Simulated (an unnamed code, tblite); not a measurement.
Cost and result up the ladder for Cu(acac)(CNMe) (C₇H₁₀CuNO₂) (21 atoms). The state is a singlet with charge 0. Geometry: r2SCAN-D4/def2-SVP.

```xyz
21

Cu   -0.013    0.025    0.967
O     1.288   -0.658   -0.310
C     1.147   -0.602   -1.572
C     2.281   -1.195   -2.376
C     0.045   -0.042   -2.255
C    -1.081    0.545   -1.636
C    -2.186    1.099   -2.504
O    -1.266    0.656   -0.384
H     2.122   -1.132   -3.461
H     3.217   -0.677   -2.112
H     2.414   -2.249   -2.086
H     0.064   -0.065   -3.347
H    -1.979    1.010   -3.579
H    -2.349    2.158   -2.248
H    -3.125    0.572   -2.270
C    -0.049    0.059    2.751
N    -0.074    0.077    3.931
C    -0.108    0.101    5.335
H    -1.007    0.629    5.692
H     0.782    0.616    5.730
H    -0.122   -0.926    5.733
```

The unnamed code on 4 threads of Intel Xeon on a shared host; xTB runs through tblite. Times are rough, summed over both states, and most runs start from the orbitals of an earlier one. PBE0-D4/def2-TZVP serves as the yardstick here, not as an exact answer. The other state is a doublet.

The xTB rows come from tblite.

Raw xTB energies of ions are shifted by several eV.

| level | functions | vertical IE (eV) | difference from PBE0-D4/def2-TZVP (eV) |
| --- | --- | --- | --- |
| GFN1-xTB | 69 | 12.28 | 4.97 |
| r2SCANh-D4/def2-TZVP (with forces) | 415 | 7.20 | -0.11 |
| PBE0-D4/def2-TZVP | 415 | 7.31 | 0.00 |
| PBE-D4/def2-TZVP | 415 | 7.07 | -0.24 |
| GFN2-xTB | 59 | 11.86 | 4.55 |

(1) Estimate how long each takes.

Answers

(1) PBE-D4/def2-TZVP 20 s; r2SCANh-D4/def2-TZVP (with forces) 56 s; PBE0-D4/def2-TZVP 61 s. On shared hardware such times vary by a factor of up to 3.
